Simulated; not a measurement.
Reaction (substitution at a C–I bond): `FC(I)O[SiH3]` + NH₃ → `NC(F)O[SiH3]` + HI

Program: an electronic-structure code. Geometries: PBE0-D4/def2-TZVP. ΔE: electronic, gas phase. CCSD(T)/CBS adds triple-zeta CCSD(T) − MP2 to the extrapolated MP2 energy (def2 sets, frozen cores). This one scheme is used for every species. Functionals use def2-TZVPP. Elements past krypton have def2 core potentials. For I outer-core shells are correlated without core-valence functions, which leaves a few kJ/mol of doubt a bond. One conformer a species, not always the lowest.

(1) Is it downhill or uphill in electronic energy at CCSD(T)/CBS, and by how much? (Estimate.)

(2) What do these levels give: PBE0-D4, r2SCAN0-D4, BHLYP, LC-ωPBE, CCSD(T)/def2-TZVPP, CCSD/CBS(def2)? (An estimate is asked.)

Largest T1 diagnostic among the species: 0.012.

## Answers

(1) The program gave: Downhill: ΔE = -5.3 kcal/mol.

(2) The calculation gave: PBE0-D4 -6.4, r2SCAN0-D4 -7.4, BHLYP -9.6, LC-ωPBE -10.3, CCSD(T)/def2-TZVPP -7.5, CCSD/CBS(def2) -6.6 kcal/mol.

From r2SCAN to r2SCAN0 (25 % exact exchange), in def2-TZVPP and without D4, ΔE moves by −1.9 kcal/mol. In def2-TZVPP, CCSD(T) changes the Hartree–Fock value by +5.1 kcal/mol (the triples alone add +1.3 kcal/mol) and MP2 changes it by +6.9 kcal/mol. Leaving LDA and LC-ωPBE aside and taking each functional with its dispersion term where it has one, the values, not all of them listed here, spread over 5.6 kcal/mol, from CAM-B3LYP-D4 to BLYP-D4. LDA lies −2.8 kcal/mol from PBE without D4.

Wall-clock times of runs on species here (2 to 11 atoms): BLYP-D4/def2-TZVPP single point (4 runs), 0.3 to 2.3 s each; r2SCAN0-D4/def2-TZVPP single point (4 runs), 0.6 to 6 s each; B3LYP-D4/def2-TZVPP single point (4 runs), 0.4 to 5.5 s each; CCSD(T)/def2-TZVPP single point (4 runs), 0.8 s to 4.8 min each. They ran on 2 to 4 threads of various AMD EPYC and Arm Neoverse processors (where recorded). Some hosts were shared, and the program was a development build.
